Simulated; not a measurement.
Computed with an electronic-structure code on PBE0-D4/def2-TZVP structures; ΔE is electronic, products minus reactants. CCSD(T)/CBS is the MP2 limit (def2-TZVPP, def2-QZVPP) plus CCSD(T) − MP2 in def2-TZVPP, frozen cores. This one scheme is used for every species. DFT in def2-TZVPP. Each species was taken in one conformer, which may not be the lowest.

Reaction (formal exchange of groups at the Si–O bond): `CO[SiH2]OC` + `C#C[SiH2]N` → `CO[SiH2][SiH2]N` + `C#COC`

CCSD(T)/CBS gives +256.1 kJ/mol.

Q: Another level gave +266.5 kJ/mol. Which?
A. HF/def2-TZVPP
B. CCSD/def2-TZVPP
C. ωB97M-V/def2-TZVPP
D. r2SCAN/def2-TZVPP

A: A. HF/def2-TZVPP 266.5, CCSD/def2-TZVPP 255.5, r2SCAN 237.2, ωB97M-V 248.4 kJ/mol.

Largest T1 diagnostic among the species: 0.012.

From PBE to PBE0 (25 % exact exchange), in def2-TZVPP and without D4, ΔE moves by +11.4 kJ/mol.

CCSD(T)/CBS has its own doubt, a few kJ/mol and more with outer-core shells, so smaller differences from it don't rank the levels.

Wall-clock times of runs on species here: PBE0-D4/def2-TZVP vibrational analysis (2 runs), 2.8 to 3.4 min each. They ran on 2 to 4 threads of Intel Xeon Platinum 8259CL. Shared hosts; development build.
